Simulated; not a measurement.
Values are calculated unless marked as measured or tabulated.
Lr LXXXVII, 17 electrons, occupied as [Ne] 3s2 3p5. Code: a radial shooting solver on a logarithmic mesh with Libxc functionals. Model: Dirac Kohn-Sham, relativistic LDA (MacDonald-Vosko exchange, VWN5 correlation), spin-unpolarised, spherical densities, finite nucleus; open shells fill j = l - 1/2 first; Fermi nuclear charge, rms radius 5.95 fm (estimated from 0.836 A^(1/3) + 0.57 fm).

Unscreened Slater integrals over Kohn-Sham orbitals (cm^-1). Large and small components are both included.

\begin{tabular}{lr}
integral & value \\ \hline
F0(3p3/2,3p3/2) & 1565600 \\
F2(3p3/2,3p3/2) & 766890 \\
F0(3p3/2,3p1/2) & 1676400 \\
G2(3p3/2,3p1/2) & 734280 \\
F0(3p3/2,3s1/2) & 1618500 \\
G1(3p3/2,3s1/2) & 1021300 \\
F0(3p3/2,2p3/2) & 2075500 \\
F2(3p3/2,2p3/2) & 559790 \\
G0(3p3/2,2p3/2) & 230190 \\
G2(3p3/2,2p3/2) & 250760 \\
F0(3p1/2,3p1/2) & 1829800 \\
F0(3p1/2,3s1/2) & 1747400 \\
G1(3p1/2,3s1/2) & 1039200 \\
F0(3p1/2,2p3/2) & 2350500 \\
G2(3p1/2,2p3/2) & 272540 \\
F0(3s1/2,3s1/2) & 1684000 \\
F0(3s1/2,2p3/2) & 2177600 \\
G1(3s1/2,2p3/2) & 232790 \\
F0(2p3/2,2p3/2) & 4099800 \\
F2(2p3/2,2p3/2) & 1942100 \\
\end{tabular}

The calculation behind this took 0.04 s (wall time) on one thread (processor not recorded).
